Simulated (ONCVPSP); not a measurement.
## What one change does to a pseudopotential (protactinium, ONCV)

ONCVPSP 4.0.1 input, shortened (lines: element, Z, core and valence counts, functional; n l f; lmax; l rc ep ncon nbas qcut; lloc lpopt rc5 dvloc0; l nproj debl; icmod fcfact rcfact), PBEsol, scalar-relativistic:

```
  Pa 91.00   14    4  -116133      upf
    1    0    2.00
    2    0    2.00
    2    1    6.00
    3    0    2.00
    3    1    6.00
    3    2   10.00
    4    0    2.00
    4    1    6.00
    4    2   10.00
    4    3   14.00
    5    0    2.00
    5    1    6.00
    5    2   10.00
    6    0    2.00
    5    3    2.00
    6    1    6.00
    6    2    1.00
    7    0    1.75
    3
    0    3.20    0.00    4    7    1.80
    1    2.60    0.00    4    8    6.10
    2    3.10    0.00    5    8    2.90
    3    1.95    0.00    4    9    7.10
    4    5    1.25    0.00
    0    3    3.80
    1    3    1.60
    2    1    3.80
    3    2    0.80
    3    2.00    1.60
```

All-electron outer shells of the reference configuration (PBEsol, scalar-relativistic, ld1.x):

```json
{"shell": "6s", "level (eV)": "-47.13", "outermost node (bohr)": "0.80", "outermost maximum (bohr)": "1.39"}
{"shell": "6p", "level (eV)": "-23.81", "outermost node (bohr)": "0.91", "outermost maximum (bohr)": "1.65"}
{"shell": "7s", "level (eV)": "-5.38", "outermost node (bohr)": "1.79", "outermost maximum (bohr)": "3.50"}
{"shell": "5f", "level (eV)": "-3.76", "outermost node (bohr)": "0.45", "outermost maximum (bohr)": "1.11"}
{"shell": "6d", "level (eV)": "-3.67", "outermost node (bohr)": "1.10", "outermost maximum (bohr)": "2.46"}
```

Change: local potential polynomial inside 1.55 bohr (lpopt 1, dvloc0 6 Ha).

Cutoffs: the cutoffs (Ha) at which the residual kinetic energy of the hardest occupied pseudo-wave falls to 1 and 0.1 mHa per electron; they do not see the model core or the augmentation charge, which bear on the density cutoff. Errors are all-electron minus pseudo energies relative to the spin-unpolarised reference configuration.

How do hardness, ghosts and transferability respond?

The potential gets neither clearly harder nor softer (24 Ha and 68 Ha → 24 Ha and 68 Ha); the bound ghost in s disappears; the lowest positive-energy flag moves from d at 0.2 eV to s at 86.2 eV; the number of tests with a reliable result goes from 3 to 4; of the 3 tests that both files solve, the error grows in 1 and shrinks in 0 by more than 15 % and 0.3 meV (median size 4.6 → 5.0 meV); the range in which the f phases agree widens (upper end 2.1 → at the end of the scan). In the separable form a ghost depends on how the local part lies against the semilocal potential of the channel, so the choice of the local part can create or remove one.

```csv
quantity,base,changed
"cutoff, loose",24 Ha,24 Ha
"cutoff, tight",68 Ha,68 Ha
bound ghosts,s,none
GHOST(+) flags under 300 eV,"d at 0.2 eV, p at 58.1 eV, s at 110.7 eV","s at 86.2 eV, s at 235.2 eV"
tests with a reliable result,3 of 4,4 of 4
"error for 5f2 6p6 6d1 7s2, meV [ΔE -1.20 eV]",+0.5,+0.5
"error for 5f2 6p6 6d1 7s1, meV [ΔE 5.43 eV]",-4.6,-5.0
"error for 5f2 6p6 6d1 7s0, meV [ΔE 17.25 eV]",-22,-26
s: phases at 3.26 bohr within 0.05 rad from the reference energy up to (Ha; the scan ends near 5),1.7,1.6
p: phases at 2.64 bohr within 0.05 rad from the reference energy up to (Ha; the scan ends near 5),to the end of the scan,to the end of the scan
d: phases at 3.14 bohr within 0.05 rad from the reference energy up to (Ha; the scan ends near 5),-0.0,0.8
f: phases at 1.98 bohr within 0.05 rad from the reference energy up to (Ha; the scan ends near 5),2.1,to the end of the scan
"rms error of d²Exc/dni dnj with the model core, mHa",3.03,3.03
```

 A true bound ghost makes a file unfit for plane-wave use even where its test errors are small: the radial tests pick states by their node count and pass the ghost by.

Of two timed runs behind this, the shorter took 6.1 s of wall time and the longer 6.5 s, on one thread (processor not recorded).
